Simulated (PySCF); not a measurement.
Extrapolating along a basis family

System: CH₂AlF₃O, singlet, at the geometry of the source list. Level: DF-PBE/cc-pV(D+d)Z run with PySCF. Sums are taken with unrounded values, so a last digit can differ.

The PySCF input:
```python
from pyscf import gto, scf, dft

mol = gto.Mole()
mol.atom = '''
    Al   -0.38110000    0.49170000    0.64370000
    C     0.20390000   -1.01940000   -0.60290000
    F    -1.11680000   -1.44940000   -0.63120000
    F     0.94660000   -2.13390000   -0.58450000
    F     0.40410000   -0.47000000   -1.83460000
    H    -1.78970000    0.26530000    1.13190000
    O     0.59970000    1.77130000    0.86990000
    H     1.13330000    2.54430000    1.00780000
'''
mol.basis = 'cc-pv(d+d)z'
mol.verbose = 4
mol.max_memory = 1800
mol.build()

mf = dft.RKS(mol)
mf.xc = 'pbe'
mf = mf.density_fit(auxbasis='def2-universal-jkfit')
mf.kernel()
```

The same job in three bases:

```json
[
 {"basis": "cc-pV(D+d)Z", "X": "2", "SCF energy (Eh)": "-655.992780"},
 {"basis": "cc-pV(T+d)Z", "X": "3", "SCF energy (Eh)": "-656.152581"},
 {"basis": "cc-pV(Q+d)Z", "X": "4", "SCF energy (Eh)": "-656.197115"}
]
```

Estimate the basis-set limit.

For E(X) = E∞ + A exp(-bX) three points give E∞ = E3 - (E3 - E2)²/(E1 + E3 - 2 E2) = -656.197115 - (-0.044534)²/(0.115267) = -656.21432 Eh, so the largest basis still lies 17.2 mEh above this estimate. The second step gains 0.28 of the first. The exponential form is used since the steps shrink steadily here. These limits are estimates from the fitted forms, not computed values.
